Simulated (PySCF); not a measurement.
The aim was a calculation of C$_{2}$H$_{7}$Si$_{2}$, doublet, geometry from GFN2-xTB with B3LYP/6-31G, IEF-PCM(water) run with PySCF.

Input for PySCF:
```python
from pyscf import gto, scf, dft, solvent

mol = gto.M(
    atom='''
C    -1.29066676   -0.00373915   -0.03221827
Si   -0.04239272    1.39171244   -0.16302128
C     1.27239885    0.00215022    0.01888873
Si   -0.04261904   -1.39099251    0.16899720
H    -2.36769625   -0.01216583   -0.10357785
H    -0.02263320    2.11390918   -1.44089075
H    -0.06904688    2.36995293    0.93095113
H     1.91722696    0.10581973    0.88820057
H     1.93433042   -0.10010847   -0.83770812
H    -0.06940915   -2.08437662    1.46241952
H    -0.02299979   -2.39357638   -0.90308005
''',
    basis='6-31g',
    spin=1,
    verbose=3,
)

mf = dft.UKS(mol)
mf.xc = 'b3lyp'
mf = mf.PCM()
mf.with_solvent.method = 'IEF-PCM'
mf.with_solvent.eps = 1.78
mf.kernel()
```

The log (banner, timings and long lists left out):

```
WARN: PCM is an experimental feature. It is still in testing.
Features and APIs may be changed in the future.

converged SCF energy = -659.256163408998  <S^2> = 0.75406991  2S+1 = 2.0040658
```

**Question.** Find the mistake and give the fix.

**Answer.** The optical dielectric constant of water was typed for the static one. The run ends without an error, but with the wrong result: -659.25616 Eh against -659.25675 Eh for the correct input (0.367 kcal/mol). Mend: 78.3553.
```diff
 mf.with_solvent.method = 'IEF-PCM'
-mf.with_solvent.eps = 1.78
+mf.with_solvent.eps = 78.3553
 mf.kernel()
```
